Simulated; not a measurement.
Program: an electronic-structure code. Geometries: PBE0-D4/def2-TZVP. ΔE: electronic, gas phase. CBS: MP2 limit from def2 TZ/QZ plus the TZ coupled-cluster correction, frozen cores. This one scheme is used for every species. DFT in def2-TZVPP. Each species was taken in one conformer, which may not be the lowest.

Reaction (ligand exchange at a B–C bond): `N#CB(F)Cl` + `CC(C)N` → `CC(C)NB(F)Cl` + `C#N`

(1) Is it downhill or uphill in electronic energy at CCSD(T)/CBS, and by how much? (An estimate is asked.)

(2) What do these levels give: ωB97X-V, r2SCAN, SCS-MP2/def2-TZVPP, CCSD(T)/def2-TZVPP, MP2/def2-QZVPP, MP2/CBS(def2)? (Estimate.)

Largest T1 diagnostic among the species: 0.014.

## Answers

(1) The calculation gave: Downhill: ΔE = -100.6 kJ/mol.

(2) The calculation gave: ωB97X-V -100.0, r2SCAN -94.5, SCS-MP2/def2-TZVPP -97.2, CCSD(T)/def2-TZVPP -98.7, MP2/def2-QZVPP -100.0, MP2/CBS(def2) -101.1 kJ/mol.

From PBE to PBE0 (25 % exact exchange), in def2-TZVPP and without D4, ΔE moves by −6.1 kJ/mol. The D4 term adds −6.7 kJ/mol with B3LYP and −4.1 kJ/mol with PBE0; it sums over pairs of atoms, weighted by their polarisabilities, and B3LYP, whose exchange is more repulsive, gets the larger term.

B3LYP here is the variant with VWN-RPA as its local correlation; programs differ in this.

Wall times of runs on species here (3 to 15 atoms): PBE0-D4/def2-TZVPP single point (4 runs), 0.3 to 2.3 s each on 2 to 4 threads, plus one NVIDIA H100 GPU for one of the runs; PBE0-D4/def2-TZVP vibrational analysis (3 runs), 3.6 s to 1.7 min each on 2 to 4 threads. They ran on AMD EPYC 7R13 or Arm Neoverse V2 (where recorded). Some hosts and some GPUs were shared, and the program was a development build.
